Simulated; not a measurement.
Reaction (ligand exchange at the Si–C bond): `C/N=C(\C)[SiH3]` + `N[SiH](N)Cl` → `N[SiH](Cl)N[SiH3]` + `C/C=N/C`

Computed with an electronic-structure code on PBE0-D4/def2-TZVP structures; ΔE is electronic, products minus reactants. CCSD(T)/CBS adds triple-zeta CCSD(T) − MP2 to the extrapolated MP2 energy (def2 sets, frozen cores). Double bonds are as drawn, so ΔE can hold a change between cis and trans. DFT in def2-TZVPP. B3LYP here is the variant with VWN-RPA as its local correlation; programs differ in this. One conformer a species, not always the lowest.

`C/N=C(\C)[SiH3]`:

Cartesian coordinates in Å:
```
C -1.614 1.318 0.245
N -0.570 0.551 0.890
C 0.209 -0.149 0.167
C 0.127 -0.242 -1.335
Si 1.541 -1.119 1.086
H -2.169 1.879 0.997
H -1.208 2.029 -0.486
H -2.319 0.670 -0.291
H -0.856 -0.609 -1.647
H 0.258 0.745 -1.790
H 0.886 -0.908 -1.746
H 1.445 -0.885 2.544
H 2.883 -0.710 0.582
H 1.388 -2.571 0.783
```

`N[SiH](N)Cl`:

Z-matrix (Å, degrees):
```
Si
N 1 1.697
Cl 1 2.073 2 116.7
N 1 1.699 2 107.9 3 116.3
H 1 1.482 2 105.8 3 -115.6
H 2 1.007 1 120.2 3 82.6
H 2 1.008 1 120.5 3 -65.1
H 4 1.005 1 121.2 2 -154.5
H 4 1.006 1 120.9 2 52.5
```

`N[SiH](Cl)N[SiH3]`:

```xyz
12

N    -1.906    0.614    1.200
Si   -0.761    0.821   -0.038
Cl   -1.295    0.088   -1.902
N     0.657   -0.045    0.350
Si    1.701   -0.985   -0.668
H    -2.175   -0.307    1.506
H    -2.661    1.274    1.299
H    -0.614    2.280   -0.223
H     0.961    0.048    1.309
H     1.078   -2.263   -1.097
H     2.109   -0.233   -1.882
H     2.906   -1.293    0.147
```

`C/C=N/C`:

```xyz
11

C    -0.668    1.537   -0.796
C    -0.399    0.217   -0.166
N     0.754   -0.138    0.195
C     0.906   -1.437    0.794
H    -1.117    1.405   -1.785
H    -1.386    2.107   -0.198
H     0.256    2.107   -0.892
H    -1.268   -0.449   -0.028
H     1.335   -1.326    1.794
H    -0.035   -2.001    0.872
H     1.621   -2.023    0.210
```

| level | ΔE (kJ/mol) |
| --- | --- |
| B3LYP | -80.6 |
| CCSD/def2-TZVPP | -83.4 |

Problem. What does CCSD(T)/CBS give? (Estimate.)

Solution. The program gave: -79.3 kJ/mol. The listed levels differ from it by -1.3, -4.1 kJ/mol.

Largest T1 diagnostic among the species: 0.012.

From PBE to PBE0 (25 % exact exchange), in def2-TZVPP and without D4, ΔE moves by −5.2 kJ/mol. In def2-TZVPP, CCSD(T) changes the Hartree–Fock value by +14.9 kJ/mol (the triples alone add +2.6 kJ/mol) and MP2 changes it by +13.2 kJ/mol.

CCSD(T)/CBS has its own doubt, a few kJ/mol and more with outer-core shells, so smaller differences from it don't rank the levels.

Wall-clock times of runs on species here (9 to 14 atoms): PBE0-D4/def2-TZVPP single point (4 runs), 3 to 5.5 s each on 2 to 4 threads; PBE0-D4/def2-TZVP relaxation (4 runs), 25 to 90 s each on 2 to 4 threads; PBE0-D4/def2-TZVP vibrational analysis (2 runs), 2.4 to 2.5 min each on 2 threads; CCSD(T)/def2-TZVPP single point (4 runs), 1.9 to 4.8 min each on 2 to 4 threads. They ran on AMD EPYC 7R43 or Arm Neoverse V1 (where recorded). Some hosts were shared, and the program was a development build.
